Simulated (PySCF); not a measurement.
The PySCF input:
```python
from pyscf import gto, scf, cc

mol = gto.M(
    atom='''
C    -0.073882    1.119810    0.010353
S    -0.041344   -0.650098   -0.006703
H     1.309198   -0.804870    0.002888
H    -1.108580    1.459369    0.005168
H     0.444890    1.505535    0.894568
H     0.459297    1.522683   -0.857495
''',
    basis='6-31g*',
    charge=1,
    spin=1,
    verbose=4,
)

mf = scf.UHF(mol)
mf.kernel()

mycc = cc.CCSD(mf)
mycc.kernel()
et = mycc.ccsd_t()
print('E(CCSD(T)) = %.10f' % (mycc.e_tot + et))
```

Question: What does this run give for the number of basis functions, SCF-reference Mulliken (on the basis functions themselves) charges in atom order, coupled-cluster correlation energy (without the perturbative part), total energy, MP2 correlation energy?

Answer: 
| Property | Value |
|---|---|
| number of basis functions | 40 |
| SCF-reference Mulliken (on the basis functions themselves) charges in atom order | C1 -0.78, S2 0.65, H3 0.21, H4 0.31, H5 0.31, H6 0.31 |
| coupled-cluster correlation energy (without the perturbative part) | -0.2723 Eh |
| total energy | -437.6687 Eh |
| MP2 correlation energy | -0.2368 Eh |

These values belong to the state on which the SCF converged, which isn't shown to be the lowest.
